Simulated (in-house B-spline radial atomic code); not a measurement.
The outermost shell (largest non-relativistic mean radius) with and without relativity; Dirac values are averaged over j. Computed with a radial B-spline atomic code at the basis-set limit: non-relativistic Hartree-Fock and Dirac-Hartree-Fock, averages of the configuration (point nuclei without relativity, finite nuclei with it).

For ions that NIST doesn't list, the configuration is carried over from the isoelectronic series.

```
ion           configuration  outermost shell  radius non-relativistic (bohr)  radius Dirac (bohr)  radius change (%)  level non-relativistic (eV)  level Dirac (eV)  spin-orbit splitting (eV)
Be+                [He] 2s1               2s                            2.28               2.2796          -0.019481                      -18.127            -18.13                          -
 O+            [He] 2s2 2p3               2p                          1.0965               1.0964          -0.011061                      -33.857           -33.849                   0.042834
Fe+            [Ar] 3d6 4s1               4s                          2.8775               2.8469             -1.064                      -14.824               -15                          -
Ru+                [Kr] 4d7                ?                               ?                    ?                  ?                            ?                 ?                          ?
Pd+                [Kr] 4d9               4d                           1.426               1.4398             0.9641                      -21.012           -20.625                    0.54706
Tb+            [Xe] 4f9 6s1                ?                               ?                    ?                  ?                            ?                 ?                          ?
Ho+           [Xe] 4f11 6s1               6s                          4.1422               3.8941            -5.9911                      -10.269           -10.934                          -
Re+       [Xe] 4f14 5d5 6s1                ?                               ?                    ?                  ?                            ?                 ?                          ?
Md+           [Rn] 5f13 7s1               7s                          4.3671               3.6536            -16.339                       -9.768           -11.767                          -
Ts+  [Rn] 5f14 6d10 7s2 7p4               7p                          2.8333               2.6422            -6.7472                      -16.729           -18.282                     10.233
```

Problem. Fill in the row of Ru+.

Solution. outermost shell: 4d; radius non-relativistic (bohr): 1.6015; radius Dirac (bohr): 1.6186; radius change (%): 1.0722; level non-relativistic (eV): -18.130; level Dirac (eV): -17.804; spin-orbit splitting (eV): 0.35495.

Problem. Fill in the row of Tb+.

Solution. outermost shell: 6s; radius non-relativistic (bohr): 4.2204; radius Dirac (bohr): 3.9879; radius change (%): -5.5081; level non-relativistic (eV): -10.083; level Dirac (eV): -10.68.

Problem. Fill in the row of Re+.

Solution. outermost shell: 6s; radius non-relativistic (bohr): 3.3402; radius Dirac (bohr): 3.0057; radius change (%): -10.015; level non-relativistic (eV): -13.056; level Dirac (eV): -14.88.

Cost: 20 timed runs behind this took 0.02 to 2.4 s of wall time each (median 0.26 s), on one thread (processor not recorded).
